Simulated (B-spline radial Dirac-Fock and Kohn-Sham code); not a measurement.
Md⁶⁶⁺: scattering cross sections and density moments

System: mendelevium as Md⁶⁶⁺, [Ar] 3d10 4s2 4p5.

Model: Dirac-Fock orbitals of the configuration average with a finite nucleus. Program: a B-spline atomic structure program.

* Sum of ⟨r⟩: 4.450 bohr
* Sum of ⟨r²⟩: 0.8836 bohr²
* Sum of ⟨1/r⟩: 784.43 per bohr
* Langevin diamagnetic susceptibility: -0.700 × 10⁻⁶ cm³/mol
* Lamb shielding (α²/3)Σ⟨1/r⟩: 13920 ppm

Coherent scattering is the Thomson cross section weighted by f₀², without anomalous dispersion; incoherent scattering is Klein-Nishina weighted by S. The Lamb formula is the non-relativistic shielding expression. Electron correlation is left out. A dash stands where the photon energy is too low for the impulse approximation behind that column.

```
hν (keV)  coherent (b)  incoherent (b)  incoherent per electron (b)
       1         813.9               –                            –
       5         791.0               –                            –
      10         727.0               –                            –
      20         552.3               –                            –
      50         231.1           7.810                        0.223
     100         86.99           10.59                        0.302
     500         5.700           9.312                        0.266
    1000         1.557           7.133                        0.204
```

Incoherent scattering overtakes coherent scattering between 100 and 500 keV.

Values without a named source are computed, but for edge energies of neutral atoms, which are taken from tables.
